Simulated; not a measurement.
Cl III, 15 electrons, occupied as [Ne] 3s2 3p3.

Calculated with a radial shooting solver on a logarithmic mesh with Libxc functionals: Dirac Kohn-Sham, PBE, spin-unpolarised, spherical densities, finite nucleus; open shells fill j = l - 1/2 first; Fermi nuclear charge, rms radius 3.3654 fm.

Energy parts (eV):
| part | energy |
|---|---|
| total | -12517.106 |
| kinetic | 12584.325 |
| electron-nucleus | -29470.641 |
| Hartree | 5111.858 |
| exchange-correlation | -742.648 |

Orbitals (lengths in bohr, moments of r in powers of bohr; r(90%) holds 90 % of the orbital's charge):
| orbital | occ. | eigenvalue (eV) | <r^4> | r(90%) | <r> | <1/r> | small-component weight |
|---|---|---|---|---|---|---|---|
| 1s1/2 | 2 | -2779.629 | 0.0003202 | 0.162 | 0.09096 | 16.68 | 3.66e-03 |
| 2s1/2 | 2 | -280.5014 | 0.09861 | 0.694 | 0.4436 | 3.316 | 5.75e-04 |
| 2p1/2 | 2 | -220.6551 | 0.08895 | 0.672 | 0.4047 | 3.227 | 5.53e-04 |
| 2p3/2 | 4 | -218.9533 | 0.09074 | 0.676 | 0.4070 | 3.203 | 5.49e-04 |
| 3s1/2 | 2 | -44.8908 | 9.134 | 2.15 | 1.442 | 0.9590 | 1.03e-04 |
| 3p1/2 | 2 | -31.7705 | 15.08 | 2.44 | 1.599 | 0.8476 | 8.44e-05 |
| 3p3/2 | 1 | -31.6078 | 15.30 | 2.45 | 1.605 | 0.8436 | 8.39e-05 |

The highest occupied level is 3p3/2 at -31.608 eV. The density falls to 0.001 e/bohr^3 at r = 3.29 bohr. For comparison, the ionisation energy in NIST's Atomic Spectra Database is 39.8 eV (semi-empirical). In exact Kohn-Sham theory the highest level is minus the ionisation energy, but local and semilocal functionals leave it too shallow, through self-interaction and a potential that decays too fast; potentials with the right tail come closer. The electron density at the nucleus is 3598 e/bohr^3.

Run on one thread of a shared host, so times are rough (Intel(R) Xeon(R) Platinum 8259CL CPU @ 2.50GHz): 0.1 s of CPU time, 0.1 s wall, 14 iterations on 2189 mesh points.

Beside tabulated values, note that spin-unpolarised runs miss the spin-polarisation part of the exchange energy of open shells.
